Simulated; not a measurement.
Spin states of [SrCl]+ ([Cl][Sr+]). Each multiplicity (1, 3) was relaxed separately from this start (or a copy with other small noise):

```xyz
2

Sr    -0.7119    -0.7036    -0.7003
Cl     0.7119     0.7036     0.7003
```

Charge 1. Energies are electronic, without zero-point terms. Only these multiplicities were tried. The multiplicity alone is fixed; the spatial state is the one that the search reached.

### Question
Which multiplicity is lowest with CAM-B3LYP/def2-TZVP with def2 ECPs (unrestricted), and by how much?

### Answer
Singlet < triplet. The singlet lies lowest; the triplet follows 90.5 kcal/mol above it.

```json
[
 {"state": "singlet", "ΔE (kcal/mol)": "0.0", "<S²>": "0.00", "point group": "C∞v", "bonding": "same bonds", "Hessian": "minimum"},
 {"state": "triplet", "ΔE (kcal/mol)": "90.5", "<S²>": "2.00", "point group": "C∞v", "bonding": "same bonds", "Hessian": "minimum"}
]
```

- singlet: Bonds (Å): Sr1–Cl2 2.477.
- triplet: Bonds (Å): Sr1–Cl2 3.321.

Spin–orbit coupling is left out, which matters for heavy atoms.
